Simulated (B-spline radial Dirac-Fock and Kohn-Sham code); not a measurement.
Scattering functions of Bk⁵⁴⁺

System: berkelium as Bk⁵⁴⁺, [Kr] 4d7.

These are calculated numbers from a radial atomic solver; the model is Dirac-Fock densities. f₀ is the Fourier transform of the spherical electron density, S the Waller-Hartree incoherent function, and s = sin θ/λ.

| s (Å⁻¹) | f₀ | S |
| --- | --- | --- |
| 0 | 43.000 | 0.000 |
| 0.07 | 42.935 | 0.055 |
| 0.09 | 42.893 | 0.091 |
| 0.12 | 42.809 | 0.162 |
| 0.15 | 42.703 | 0.252 |
| 0.18 | 42.573 | 0.362 |
| 0.23 | 42.306 | 0.586 |
| 0.28 | 41.978 | 0.860 |
| 0.35 | 41.420 | 1.320 |
| 0.44 | 40.547 | 2.030 |
| 0.54 | 39.393 | 2.948 |
| 0.68 | 37.510 | 4.397 |
| 0.85 | 34.930 | 6.300 |
| 1.05 | 31.704 | 8.577 |
| 1.31 | 27.586 | 11.407 |
| 1.64 | 23.036 | 14.667 |
| 2.04 | 18.922 | 18.141 |
| 2.55 | 15.536 | 21.837 |
| 3.17 | 12.796 | 25.261 |
| 3.96 | 9.937 | 28.461 |
| 4.93 | 7.240 | 31.442 |
| 6.15 | 5.420 | 34.236 |
| 7.67 | 4.428 | 36.664 |

f₀ starts at the number of electrons, 43, and has fallen to half at s ≈ 1.79 Å⁻¹. The sum of ⟨r²⟩ over the electrons is 1.804 bohr².
